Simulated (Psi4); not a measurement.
H2Cl2InN, singlet, geometry from GFN2-xTB (such geometries of metal compounds can be far from the true shape) (core potentials on In).

Here is a job for Psi4.
```
memory 2 GB

molecule {
0 1
  In    0.18047486   -0.07795773    0.10275016
  Cl   -1.69110764   -1.38576739   -0.10575632
  Cl    0.22113519    1.97705451   -0.91309112
  N     1.68442540   -0.62289422    1.39514369
  H     2.57453597   -0.23788023    1.09225609
  H     1.78074989   -1.63381236    1.42738671
}

set basis def2-svpd

energy('pbe')
print_variables()
```

### Question
What does this run give for the number of basis functions, total energy, nuclear repulsion energy, dipole moment?

### Answer

```yaml
number_of_basis_functions: 122
total_energy: -1165.837270 Ha
nuclear_repulsion_energy: 299.5478 Eh
dipole_moment: 2.61 D
```
